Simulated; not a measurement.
Reactions of `Cl[SiH2][CH2][GeH3]`.

Gas-phase electronic energies from the program, PBE0-D4/def2-TZVP geometries. CCSD(T)/CBS is the MP2 limit (def2-TZVPP, def2-QZVPP) plus CCSD(T) − MP2 in def2-TZVPP, frozen cores. This one scheme is used for every species, atoms too. For atomizations the MP2-based limit and the directly extrapolated one differ by several kJ/mol either way, and by 10 to 25 for some Ge, Se and Sn compounds, so smaller differences from it don't rank the levels. Functionals use def2-TZVPP. B3LYP here is the variant with VWN-RPA as its local correlation; programs differ in this. No spin–orbit coupling; open shells (•) take unrestricted orbitals. Spin–orbit coupling would lower the free atoms: a little for C, Cl, Si; clearly for Ge. Bonds to Ge are less sure, by a few kJ/mol each and by 10 to 20 or more in all where they break to atoms, as the def2 sets lack core-valence functions. Scalar relativity is left out up to krypton. One conformer a species, not always the lowest.

| reaction | B3LYP-D4 (kJ/mol) | CCSD/CBS(def2) (kJ/mol) | PBE0-D4 (kJ/mol) |
| --- | --- | --- | --- |
| `Cl[SiH2][CH2][GeH3]` → `[CH3][GeH3]` + `[SiH]Cl` | 194 | 205 | 213 |
| `Cl[SiH2][CH2][GeH3]` + `C[SiH2]N` → `C[SiH2][NH][GeH3]` + `C[SiH2]Cl` | -22 | -18 | -17 |
| `Cl[SiH2][CH2][GeH3]` + `OBF` → `FB[O][GeH3]` + `C[SiH2]Cl` | -38 | -33 | -29 |
| `Cl[SiH2][CH2][GeH3]` → `[CH2][SiH2]Cl`• + `[GeH3]`• | 325 | 343 | 335 |
| `Cl[SiH2][CH2][GeH3]` + `CN[SiH3]` → `CN([SiH3])[SiH2]Cl` + `[CH3][GeH3]` | -67 | -63 | -60 |
| `Cl[SiH2][CH2][GeH3]` → `[CH3][GeH2][SiH2]Cl` | -9 | -3 | -11 |
| `Cl[SiH2][CH2][GeH3]` + `C[SiH2]S[SiH](Cl)Cl` → `Cl[SiH2]S[SiH](Cl)Cl` + `C[SiH2][CH2][GeH3]` | 13 | 15 | 14 |
| `Cl[SiH2][CH2][GeH3]` + H₂S → `S[SiH2][CH2][GeH3]` + HCl | 41 | 43 | 37 |
| `Cl[SiH2][CH2][GeH3]` → Cl• + `[SiH2][CH2][GeH3]`• | 455 | 470 | 465 |
| `Cl[SiH2][CH2][GeH3]` → C• + Cl• + Ge• + 7 H• + Si• | 3435 | 3434 | 3432 |

**Question.** Give the CCSD(T)/CBS values in the same order. (Estimate.)

**Answer.** The program gave: 208, -18, -31, 354, -64, -3, 15, 41, 480, 3471 kJ/mol.

Largest T1 diagnostic: 0.013, for `[SiH]Cl`.

Wall-clock times of runs on species here (2 to 14 atoms): PBE0-D4/def2-TZVPP single point (20 runs), 0.2 to 8.5 s each on 2 to 4 threads, plus one NVIDIA H100 GPU for 3 of the runs; CCSD(T)/def2-QZVPP single point (5 runs), 0.95 to 80 s each on 2 threads; PBE0-D4/def2-TZVP relaxation (20 runs), 0.6 to 46 s each on 2 to 4 threads, plus one NVIDIA H100 GPU for 3 of the runs; PBE0-D4/def2-TZVP vibrational analysis (16 runs), 1.5 s to 3 min each on 2 to 4 threads. They ran on various AMD EPYC, Arm Neoverse and Intel Xeon processors (where recorded). Some hosts and some GPUs were shared, so the times are rough. The program was a development build.
